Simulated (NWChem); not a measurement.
System: CH$_{3}$BO; SMILES of its parts B.[C-]#[O+]

The following NWChem deck was run.

```
start job
memory heap 200 mb stack 900 mb global 1100 mb
geometry units angstroms noautoz
  B      0.000000     0.000000    -1.333646
  H     -0.258965    -1.152049    -1.641191
  H     -0.868221     0.800295    -1.641191
  H      1.127186     0.351754    -1.641191
  O      0.000000     0.000000     1.317546
  C      0.000000     0.000000     0.185630
end
basis spherical
  * library def2-tzvp
end
dft
  xc xperdew91 perdew91
  iterations 150
  mulliken
end
task dft energy
```

Coordinates come from a PBE0/def2-SVP optimisation.

### Question
Give the results of this calculation. (PW91/def2-TZVP.) Quantities: energy (Ha); highest occupied level (eV); orbital gap (eV); dipole (D).

### Answer
| Item | Value |
|---|---|
| energy (Ha) | -139.97 |
| highest occupied level (eV) | -8.32 |
| orbital gap (eV) | 5.77 |
| dipole (D) | 1.25 |
